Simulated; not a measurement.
Results of a calculation; reference values are marked as such.
Exchange energies: the exact (Fock) value of the Kohn-Sham orbitals and density-functional approximations, in hartree. Species: Fe14+ [Ne] 3s2; Bi [Hg] 6p3; Cr [Ar] 3d5 4s1; F2+ [He] 2s2 2p3; Rf4+ [Rn] 5f14. Level of theory: non-relativistic Kohn-Sham, exchange-only PBE, spin-polarised, spherical densities, point nucleus (a radial shooting solver on a logarithmic mesh with Libxc functionals). Every spin shell is full or empty, so the densities are truly spherical. Functionals are evaluated on that one density, not self-consistently.

functional     Fe14+        Bi        Cr       F2+      Rf4+
exact       -42.1614  -366.068  -47.5764  -9.17876  -527.065
LDA          -38.852   -352.32   -44.526   -8.2381   -509.37
PBEsol       -40.704   -359.53   -46.297   -8.7759   -518.64
PW91         -42.098   -366.17   -47.713   -9.1368   -527.32
OPTX         -42.207   -373.09   -47.910   -9.1729   -538.77
SOGGA        -40.685   -359.50   -46.284   -8.7676   -518.61
G96          -42.209   -367.71   -47.830   -9.1706   -529.67
EV93         -42.640   -364.08   -47.973   -9.4208   -524.15
APBE         -42.393   -366.88   -47.980   -9.2239   -528.15
TPSS         -42.217   -364.41   -47.764   -9.2053   -524.57
MS2          -42.155   -363.57   -47.633   -9.2041   -523.54
Tao-Mo       -42.039   -362.96   -47.528   -9.1925   -522.79
TASK         -40.831   -359.48   -46.335   -8.9413   -518.56
MVS          -41.977   -366.30   -47.634   -9.1521   -527.28

Timing: 5 timed runs behind this took 0.08 to 0.3 s of wall time each (median 0.15 s), on one thread (processor not recorded).
